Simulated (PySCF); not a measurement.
C₅H₄O₃.
Z-matrix (Å and degrees, PBE0-D3(BJ)/def2-TZVP geometry), rows numbered from 1:
```
O 
C   1  1.2047
O   2  1.3413  1  123.51
C   2  1.4567  1  123.39  3   179.87
C   4  1.3616  2  129.80  1    -1.07
C   5  1.4171  4  106.15  2  -179.77
C   6  1.3594  5  105.83  4    -0.02
O   7  1.3415  6  110.96  5     0.05
H   3  0.9670  2  105.99  1    -0.26
H   5  1.0778  4  125.35  2     0.25
H   6  1.0778  5  127.68  4   179.93
H   7  1.0778  6  133.02  5  -179.82
```

Computed with PySCF at wB97X-D/pcSseg-2, non-relativistic, on one gas-phase PBE0-D3(BJ)/def2-TZVP geometry that isn't relaxed in the solvent. The solvent is an IEF-PCM continuum (van der Waals radii × 1.2). Specific hydrogen bonds and non-electrostatic terms are outside this model.

Gas phase at wB97X-D/pcSseg-2: HOMO -9.01 eV, LUMO 0.36 eV, dipole 2.13 D.

What does the continuum do to the energy, the frontier levels and the dipole at wB97X-D/pcSseg-2 in chloroform?

| solvent | ε | E(solvent) − E(gas) (kcal/mol) | polarisation term (kcal/mol) | distortion of the solute (kcal/mol) | HOMO (eV) | LUMO (eV) | dipole (D) |
| --- | --- | --- | --- | --- | --- | --- | --- |
| chloroform | 4.711 | -5.88 | -6.46 | 0.58 | -8.95 | 0.36 | 2.63 |

Polarisation term: ½ Σ q·V over the induced surface charges. Distortion: the rise of the solute's own energy as its density leaves the gas-phase optimum.

Which radius a makes the point-dipole formula ΔE = −[(ε − 1)/(2ε + 1)]·μ²/a³ give the value in chloroform, with the gas-phase dipole?

μ = 0.837 au and |ΔE| = 0.00938 Eh give a = 1.58 Å; the farthest nucleus lies 3.41 Å from the centroid of the nuclei, so such a sphere wouldn't even hold the nuclei. The formula assumes a rigid point dipole at the centre of a sphere.

wB97X-D is run here without its empirical dispersion term; that term would change no orbital, density or response property at a fixed geometry.

Run times: of two timed runs behind this (wB97X-D/pcSseg-2 NMR shielding; inputs of 12 atoms), the shorter took 39 s of wall time and the longer 40 s, on one thread of AMD EPYC 9R45. The hosts were shared with other jobs, which can slow a run.
